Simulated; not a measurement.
The gradient vanishes at this geometry of CH5 (charge -1), reached from a start meant as [CH5]−, here in pieces CH3 + H2 (point group Cs).

```xyz
6

C      1.0645     0.0000    -0.3204
H      2.1118     0.0000     0.0467
H      0.5871     0.8805     0.1573
H     -2.1753     0.3722    -0.0205
H     -2.1753    -0.3722    -0.0205
H      0.5871    -0.8805     0.1573
```
Charge -1, spin multiplicity 1.

Is this stationary point a minimum or a saddle point for B3LYP (VWN5)-D3(BJ)/def2-TZVPD, restricted? Give the evidence from the Hessian.

Saddle of order 2, 402i, 248i cm⁻¹. Modes (cm⁻¹): 402i, 248i, 129, 138, 162, 980, 1427, 1428, 2839, 2891, 2892, 4414. The lowest imaginary mode moves mainly H4, H5. Stepping along it and relaxing lowers the energy by 4.52 kcal/mol: the bonds are kept (pieces CH3 + H2), in a shape that is pyramidal, angles summing to 321° (that point against this one: H–H 0.80 against 0.74 Å), and the point group is then C3v (minimum of the loosely bound pieces). The finite-difference Hessian keeps the D3 coordination weights fixed. Another start of this set ends 15.0 kcal/mol lower than the final point (CH4 + H, closest contact H···H 2.00 Å; C3v). Which piece holds the charge is not read from the run. At the end point: Distances between the pieces and their soft modes are only loosely converged.
